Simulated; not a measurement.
The numbers below are computed, except where a source is named.
All-electron atom: U in [Rn] 5f3 6d1 7s1 7d1 (not the ground configuration). Level of theory: Dirac Kohn-Sham, HCTH/407, spin-unpolarised, spherical densities, finite nucleus; open shells fill j = l - 1/2 first; Fermi nuclear charge, rms radius 5.8571 fm (a radial shooting solver on a logarithmic mesh with Libxc functionals).

Radial electron density D(r) = 4 pi r^2 rho(r):

r (bohr),D(r) (e/bohr)
0.0006515,12.82
0.0009338,20.90
0.001328,32.91
0.001888,50.14
0.002706,73.64
0.003848,100.7
0.005515,126.8
0.007842,141.6
0.01124,138.7
0.01598,126.7
0.02273,131.9
0.03257,164.5
0.04632,176.1
0.06639,147.3
0.0944,158.5
0.1342,165.1
0.1924,109.4
0.2736,123.1
0.3921,88.32
0.5575,43.07
0.7928,33.12
1.136,16.29
1.616,9.104
2.316,3.608
3.293,1.041
4.72,0.3151
6.711,0.1173
9.543,0.1045
13.68,0.06119
19.45,0.02114
27.88,0.0006203

D(r) has 5 maxima, at r = 0.00884, 0.0421, 0.117, 0.292, 8.81 bohr, and minima at 0.0180, 0.0743, 0.208, 8.00 bohr, inside which lie 2.07, 10.91, 30.17, 91.20 electrons.

Time and hardware: the calculation behind this took 0.65 s on one thread (processor not recorded).
